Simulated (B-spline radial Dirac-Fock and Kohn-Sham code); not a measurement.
These are calculated numbers from a radial atomic solver; the model is multi-electron Dirac-Fock with separately optimised hole states, Breit and Lamb-shift corrections added in first order. The model has no electron correlation.

Question: An atom or ion in its tabulated ground configuration has these computed binding energies (the last is its least bound level). Which is it?

```
level  binding energy (eV)
   1s              57673.8
   2s              12730.0
2p1/2              12300.6
2p3/2              11485.8
   3s               5089.4
   3p               4811.2
```

Answer: Dy⁵²⁺: Z = 66 with 14 electrons, [Ne] 3s2 3p2. The hydrogen-like estimate √(E/Ry) = 65.1 for the K level lies 0.9 below Z (screening lowers it, relativity raises it); the outermost level, at 4811.2 eV, fixes the charge.

Question: An atom or ion in its tabulated ground configuration has these computed binding energies (the last is its least bound level). Which is it?

```
level  binding energy (eV)
   M1               2491.5
   M3               2152.9
   M5               1792.2
   N1                936.4
   N2                855.2
   N3                817.8
 N4,5                683.2
```

Answer: Gd²¹⁺: Z = 64 with 43 electrons, [Kr] 4d7.

Question: An atom or ion in its tabulated ground configuration has these computed binding energies (the last is its least bound level). Which is it?

```tsv
level	binding energy (eV)
K	52073.1
M5	1322.5
N1	484.8
N2	405.1
N5	231.7
O2,3	89.37
N6,7	79.11
```

Answer: Tb⁵⁺: Z = 65 with 60 electrons, [Kr] 4d10 4f7 5s2 5p5. The hydrogen-like estimate √(E/Ry) = 61.9 for the K level lies 3.1 below Z (screening lowers it, relativity raises it); the outermost level, at 79.11 eV, fixes the charge.

Question: Identify the element and charge state from the binding energies below (tabulated ground configuration; the least bound level is included).

```
level  binding energy (eV)
   1s              34714.3
   2s               5607.7
   3s               1297.4
3p3/2               1089.4
4p1/2                307.1
4p3/2                294.2
   4d                204.1
```

Answer: Xe⁹⁺: Z = 54 with 45 electrons, [Kr] 4d9. The hydrogen-like estimate √(E/Ry) = 50.5 for the K level lies 3.5 below Z (screening lowers it, relativity raises it); the outermost level, at 204.1 eV, fixes the charge.

Question: An atom or ion in its tabulated ground configuration has these computed binding energies (the last is its least bound level). Which is it?

```csv
level,binding energy (eV)
K,115267.2
L2,22982.7
M3,6739.1
M4,6192.9
M5,6019.8
N3,3202.7
"N4,5",2934.3
```

Answer: Pa⁵¹⁺: Z = 91 with 40 electrons, [Kr] 4d4. The hydrogen-like estimate √(E/Ry) = 92.0 for the K level lies 1.0 above Z (screening lowers it, relativity raises it); the outermost level, at 2934.3 eV, fixes the charge.
